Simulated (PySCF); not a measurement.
## Finite-field polarisability of O(2+) (oxygen, charge +2)

[He] 2s2 2p2, high-spin 3P determinant. Calculation: PySCF 2.14, in aug-cc-pwCVDZ; no relativity, point nucleus. Frozen: 1s2. Energy changes in a uniform field (μhartree):

```csv
axis,F (au),HF,MP2,CCSD,CCSD(T)
x,0.01,-96.612,-88.988,-87.613,-87.732
x,0.02,-386.425,-355.983,-350.463,-350.939
y,0.011,-106.439,-101.369,-99.058,-99.106
y,0.022,-425.730,-405.473,-396.233,-396.421
```

By symmetry the remaining axis equals y.

(1) Derive α along x at CCSD(T) from the two fields.

(2) And the mean polarisability at each level?

A double-zeta set is small for polarisabilities.

## Answers

(1) With ΔE = −αF²/2 − γF⁴/24, α = −(16 ΔE(F) − ΔE(2F))/(6F²) = 1.755 bohr³.

(2) The components xx, yy, zz at CCSD(T) are 1.755, 1.638, 1.638, the third axis being equal by symmetry to one of the two computed. Means: HF 1.817, MP2 1.710, CCSD 1.676, CCSD(T) 1.677 bohr³.
